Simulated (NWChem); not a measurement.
Species: BNH6O2; SMILES of its parts N.OBO

```xyz
10

B      0.0728    -0.1548    -0.5370
H      0.0480     0.0556    -1.7569
O      1.3379    -0.5433    -0.0109
H      1.2012    -1.3191     0.5403
O     -1.0369    -0.8749    -0.0012
H     -1.5861    -1.2239    -0.7047
N     -0.1067     1.4229     0.0977
H     -0.9285     1.9035    -0.2673
H      0.7260     1.9726    -0.1132
H     -0.1926     1.3471     1.1127
```
Atoms are numbered in this order, from 1.

All runs: NWChem. Geometry optimised at PBE0/def2-SVP; all other runs use it. Pople sets run with spherical d functions. Vzz has the sign of the potential's second derivative.

| quantity | level | value |
|---|---|---|
| first 1s excitation (eV), N K edge, unshifted | PBE0/6-311G**, TDA | … |
| charge (e), ESP N7 | B3LYP/def2-SVP | … |
| orbital gap (eV) | LRC-wPBEh/def2-SVP | 11.40 |
| Vzz O3 (a.u.) | PBE0/6-31G* | 1.449 |
| dipole (D) | PBE0/def2-SVP | … |
| highest harmonic frequency (cm⁻¹) | PBE0/def2-SVP | 3966 |

**Question.** What belongs in the gaps?

**Answer.** 
- first 1s excitation (eV), N K edge, unshifted, value: 391.4
- charge (e), ESP N7, value: -0.26
- dipole (D), value: 4.02
